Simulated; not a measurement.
Rg, 111 electrons, occupied as [Rn] 5f14 6d10 7s1 (a chosen configuration; the ground configuration is not known).

Calculated with a radial shooting solver on a logarithmic mesh with Libxc functionals: Dirac Kohn-Sham, XLYP, spin-unpolarised, spherical densities, finite nucleus; Fermi nuclear charge, rms radius 6.05 fm (estimated from 0.836 A^(1/3) + 0.57 fm).

Energy parts (eV):
part                       energy
total                 -1257197.40
kinetic                1776016.58
electron-nucleus      -3464618.47
Hartree                 450293.04
exchange-correlation    -18888.55

Orbitals (lengths in bohr, moments of r in powers of bohr; r(90%) holds 90 % of the orbital's charge):
\begin{tabular}{lrrrrrr}
orbital & occ. & eigenvalue (eV) & <r^2> & <r^4> & <r> & r(90%) \\ \hline
1s1/2 & 2 & -186735.0 & 0.0001456 & 6.625e-08 & 0.009997 & 0.0190 \\
2s1/2 & 2 & -37760.03 & 0.002070 & 7.991e-06 & 0.04099 & 0.0662 \\
2p1/2 & 2 & -36800.46 & 0.001336 & 4.172e-06 & 0.03186 & 0.0559 \\
2p3/2 & 4 & -26498.45 & 0.002484 & 0.00001222 & 0.04508 & 0.0735 \\
3s1/2 & 2 & -10080.69 & 0.01367 & 0.0002877 & 0.1085 & 0.162 \\
3p1/2 & 2 & -9605.354 & 0.01193 & 0.0002319 & 0.1003 & 0.154 \\
3p3/2 & 4 & -7120.961 & 0.01790 & 0.0005027 & 0.1239 & 0.186 \\
3d3/2 & 4 & -6368.067 & 0.01311 & 0.0003029 & 0.1056 & 0.165 \\
3d5/2 & 6 & -5938.489 & 0.01463 & 0.0003688 & 0.1120 & 0.173 \\
4s1/2 & 2 & -2855.490 & 0.06154 & 0.005420 & 0.2330 & 0.334 \\
4p1/2 & 2 & -2622.331 & 0.05968 & 0.005219 & 0.2284 & 0.332 \\
4p3/2 & 4 & -1917.639 & 0.08384 & 0.01016 & 0.2715 & 0.391 \\
4d3/2 & 4 & -1552.762 & 0.07971 & 0.009654 & 0.2630 & 0.388 \\
4d5/2 & 6 & -1437.800 & 0.08661 & 0.01134 & 0.2745 & 0.404 \\
4f5/2 & 6 & -958.6145 & 0.07446 & 0.009366 & 0.2540 & 0.387 \\
4f7/2 & 8 & -924.9378 & 0.07750 & 0.01009 & 0.2593 & 0.394 \\
5s1/2 & 2 & -726.9742 & 0.2391 & 0.07941 & 0.4621 & 0.651 \\
5p1/2 & 2 & -623.1696 & 0.2483 & 0.08689 & 0.4698 & 0.666 \\
5p3/2 & 4 & -423.1718 & 0.3460 & 0.1687 & 0.5552 & 0.786 \\
5d3/2 & 4 & -271.4794 & 0.3929 & 0.2264 & 0.5888 & 0.849 \\
5d5/2 & 6 & -243.0120 & 0.4281 & 0.2691 & 0.6147 & 0.886 \\
6s1/2 & 2 & -124.7067 & 1.015 & 1.451 & 0.9543 & 1.34 \\
6p1/2 & 2 & -88.0489 & 1.171 & 1.980 & 1.023 & 1.45 \\
5f5/2 & 6 & -65.3610 & 0.6103 & 0.6324 & 0.7234 & 1.09 \\
5f7/2 & 8 & -59.5359 & 0.6413 & 0.7028 & 0.7413 & 1.12 \\
6p3/2 & 4 & -48.0753 & 1.800 & 4.796 & 1.266 & 1.82 \\
7s1/2 & 1 & -8.3459 & 7.688 & 96.28 & 2.595 & 3.85 \\
6d3/2 & 4 & -8.0772 & 3.671 & 25.46 & 1.765 & 2.71 \\
6d5/2 & 6 & -5.3571 & 4.574 & 42.51 & 1.954 & 3.06 \\
\end{tabular}

The highest occupied level is 6d5/2 at -5.357 eV. The electron density at the nucleus is 3.2e+07 e/bohr^3. Summed over all electrons, <r^2> = 79.45 bohr^2, which gives a Langevin (diamagnetic) susceptibility term of -62.9 x 10^-6 cm^3/mol.

The calculation behind this took 0.39 s (wall time) on one thread (processor not recorded).
